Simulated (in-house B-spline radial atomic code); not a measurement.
Checks on a self-consistent run for Ra II (Ra+), [Xe] 4f14 5d10 6s2 (6p1/2)1 (6p3/2)4 (6g9/2)1 7s1. Level of theory: Dirac-Hartree-Fock, average of the jj configuration, Fermi nucleus of rms radius 5.7211 fm; calculated with an all-electron radial atomic-structure program (B-spline basis).

```csv
orbital,q,ε (Eh),<1/r>,<r²>,small-component weight
1s1/2,2,-3846.33465,113.392,0.000296347,0.11483
2s1/2,2,-713.23494,28.4175,0.00439544,0.026852
2p1/2,2,-685.68171,28.3275,0.00306424,0.026934
2p3/2,4,-572.52260,21.6359,0.00423192,0.023177
3s1/2,2,-180.26824,10.3944,0.0283685,0.0091694
3p1/2,2,-167.81665,10.2899,0.0256627,0.0091061
3p3/2,4,-141.77099,8.53557,0.0318187,0.0080214
3d3/2,4,-121.90051,8.41772,0.0240995,0.0078762
3d5/2,6,-116.54430,8.04724,0.0257526,0.0075938
4s1/2,2,-46.26529,4.42792,0.133207,0.0032364
4p1/2,2,-40.69554,4.31597,0.133972,0.0031367
4p3/2,4,-33.98229,3.7345,0.161556,0.0027515
4d3/2,4,-25.00110,3.5426,0.163631,0.0025357
4d5/2,6,-23.74394,3.41353,0.172833,0.0024319
4f5/2,6,-11.93820,3.11284,0.173714,0.0020686
4f7/2,8,-11.62954,3.06428,0.178572,0.002026
5s1/2,2,-10.58027,1.89682,0.606795,0.00094409
5p1/2,2,-8.41361,1.78293,0.673089,0.00085668
5p3/2,4,-6.95230,1.57918,0.809101,0.00073607
5d3/2,4,-3.68586,1.35048,1.07841,0.00056054
5d5/2,6,-3.47666,1.29987,1.15185,0.00052725
6s1/2,2,-2.12762,0.78041,3.14157,0.00021176
6p1/2,1,-1.51453,0.69734,3.89347,0.000174
6p3/2,4,-1.23864,0.612459,4.85479,0.00013772
6g9/2,1,-0.05571,0.0560964,539.296,1.5086e-06
7s1/2,1,-0.54041,0.31806,17.3312,4.1308e-05
```

Electron-electron repulsion V_ee = 8966.2515 hartree.

(1) What total energy follows from the eigenvalues?

(2) Does the Dirac virial theorem hold?

(3) What diamagnetic shielding (Lamb formula) and susceptibility (Langevin formula) do the radii give?

Answers

(1) The eigenvalues count the repulsion twice, so E = Σqε - V_ee = -16060.420 - 8966.251 = -25026.671 hartree; the run printed -25026.671.

(2) For a point nucleus E = -2c²Σq·w, with w the small-component weight. Here Σq·w = 0.66589 and c = 137.0360, so the ratio E/(-2c²Σq·w) is 1.000695; the finite nucleus accounts for the departure from 1.

(3) σ = (α²/3)Σq<1/r> = 726.51/(3·137.036²) = 12896 ppm, and χ = -0.79199×10⁻⁶·Σq<r²> = -482.4×10⁻⁶ cm³/mol with Σq<r²> = 609.11 bohr². Both are non-relativistic formulas without the paramagnetism of open shells; for so heavy an element the full relativistic shielding is larger by tens of per cent and can be twice as large.

Timing: the run behind this took 4.2 s (wall time) on one thread (processor not recorded).
